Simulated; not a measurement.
The numbers below are computed, except where a source is named.
Ionisation ladder of radium, from Ra I to Ra XI. Each ion is in the ground configuration listed by NIST, and IE = E(next ion) - E(this ion). Level of theory: Dirac Kohn-Sham, PBEsol, spin-unpolarised, spherical densities, finite nucleus; open shells fill j = l - 1/2 first; Fermi nuclear charge, rms radius 5.7211 fm (a radial shooting solver on a logarithmic mesh with Libxc functionals).

| species | configuration | IE, Delta-SCF (eV) | <r> HOMO (bohr) | IE, NIST (eV) | kind | error (eV) |
|---|---|---|---|---|---|---|
| Ra I | [Rn] 7s2 | 5.465 | 4.72 | 5.278 | exp. | +0.187 |
| Ra II | [Rn] 7s1 | 10.054 | 4.29 | 10.147 | exp. | -0.093 |
| Ra III | [Rn] | 32.139 | 2.13 | 31 | theory | +1.139 |
| Ra IV | [Hg] 6p5 | 42.508 | 2.06 | 41 | theory | +1.508 |
| Ra V | [Hg] 6p4 | 53.341 | 1.99 | 53 | theory | +0.441 |
| Ra VI | [Hg] 6p3 | 64.567 | 1.94 | 64 | theory | +0.567 |
| Ra VII | [Hg] 6p2 | 84.430 | 1.73 | 82 | theory | +2.430 |
| Ra VIII | [Hg] 6p1 | 97.422 | 1.69 | 97 | theory | +0.422 |
| Ra IX | [Hg] | 128.20 | 1.53 | 124 | theory | +4.2 |
| Ra X | [Xe] 4f14 5d10 6s1 | 142.85 | 1.50 | 140 | theory | +2.9 |
| Ra XI | [Xe] 4f14 5d10 | 206.08 | 0.971 | 205 | theory | +1.2 |

Reference values: NIST Atomic Spectra Database (exp. = measured, semi-emp. = semi-empirical, theory = theoretical value adopted there). Errors are taken from the NIST values before rounding. The ionisation energy per charge of the ion left behind rises most, in proportion, at Ra III ([Rn]), from 5.027 to 10.713 eV. Spin polarisation and multiplet splitting are left out, so open shells lie too high by an amount that depends on their filling.

Beside tabulated values, note that spin-unpolarised runs miss the spin-polarisation part of the exchange energy of open shells.

Run times: 12 timed runs behind this needed 0.2 to 4.8 s of wall time each (median 0.21 s), on one thread (processor not recorded).
